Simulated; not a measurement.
The numbers below are computed, except where a source is named.
How relativity changes the ionisation of neutral nobelium ([Rn] 5f14 7s2) to No+ ([Rn] 5f14 7s1). Spin-unpolarised spherical Kohn-Sham, PBE, point nucleus unless stated (finite: rms radius 5.8989 fm), a radial shooting solver on a logarithmic mesh with Libxc functionals. A level marked "c x" has the speed of light scaled by that factor.

| level | E(No) (hartree) | E(No+) (hartree) | IE (eV) | HOMO | <r> HOMO (bohr) |
|---|---|---|---|---|---|
| non-rel. | -32794.5848 | -32794.3779 | 5.628 | 7s | 4.564 |
| scalar-rel. | -36592.4932 | -36592.2402 | 6.885 | 7s | 3.762 |
| scalar-rel., finite nucleus | -36541.6537 | -36541.4015 | 6.864 | 7s | 3.772 |
| Dirac | -36812.0660 | -36811.8120 | 6.913 | 7s1/2 | 3.759 |
| Dirac, finite nucleus | -36759.7157 | -36759.4625 | 6.892 | 7s1/2 | 3.768 |
| Dirac, c x 5 | -32910.9398 | -32910.7319 | 5.656 | 7s1/2 | 4.541 |
| Dirac, c x 100 | -32794.8727 | -32794.6659 | 5.629 | 7s1/2 | 4.564 |

NIST Atomic Spectra Database: 6.626 eV (measured). The relativistic part of the total energy of No is -3965 hartree (Dirac, finite nucleus), 12 % of the non-relativistic value. Spin polarisation and multiplet splitting of open shells are left out at every level.

Beside tabulated values, note that relativity, absent from the non-relativistic runs, is large for the heavy elements, and spin-unpolarised runs miss the spin-polarisation part of the exchange energy of open shells, and scalar-relativistic runs lack spin-orbit coupling.

Time and hardware: 14 timed runs behind this needed 0.13 to 0.24 s of wall time each (median 0.21 s), on one thread (processor not recorded).
